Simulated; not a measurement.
All-electron atom: neutral protactinium in [Rn] 5f2 6d1 7s2 (the NIST ground configuration).

All-electron calculation, scalar-relativistic Kohn-Sham, LDA (Slater exchange, Perdew-Wang correlation), spin-unpolarised, spherical densities, finite nucleus; Fermi nuclear charge, rms radius 5.6995 fm; hard spherical wall at 4 bohr. Program: a radial shooting solver on a logarithmic mesh with Libxc functionals.

Energy parts (eV):
| part | energy |
|---|---|
| total | -739487.63 |
| kinetic | 864649.23 |
| electron-nucleus | -1869022.48 |
| Hartree | 277121.66 |
| exchange-correlation | -12236.04 |

Orbitals (lengths in bohr, moments of r in powers of bohr; r(max) is where P^2 peaks):
orbital  occ.  eigenvalue (eV)    r(max)   <1/r>
1s          2        -112792.1  0.008298   120.1
2s          2        -20994.93   0.04917   28.31
2p          6        -17525.02   0.04185   23.81
3s          2        -5270.989    0.1391   10.45
3p          6        -4304.486    0.1415   9.178
3d         10        -3447.224    0.1155   8.529
4s          2        -1322.791    0.3098   4.557
4p          6        -1006.687    0.3306   4.021
4d         10        -682.5565    0.3338   3.632
4f         14        -336.9516    0.2904   3.286
5s          2        -282.3484    0.6461   2.047
5p          6        -185.0633    0.7179   1.766
5d         10         -81.5483    0.8164   1.454
6s          2         -35.5691     1.390  0.8599
6p          6         -12.9452     1.674  0.6885
5f          2           8.1421     1.130  0.8627
6d          1           9.5366     2.272  0.5351
7s          2          13.9724     2.781  0.5253
7p          0          27.2483     2.978  0.5551
6f          0          34.8458     2.881  0.6025
7d          0          49.7734     3.173  0.6022

The highest occupied level is 7s at 13.972 eV. Summed over all electrons, <r^2> = 72.69 bohr^2, which gives a Langevin (diamagnetic) susceptibility term of -57.6 x 10^-6 cm^3/mol. The pressure on the wall is 251 GPa. The density falls to 0.001 e/bohr^3 at r = 3.77 bohr. The electron density at the nucleus is 6.271e+06 e/bohr^3 (large components only).

Run time: the calculation behind this took 0.16 s (wall time) on one thread (processor not recorded).
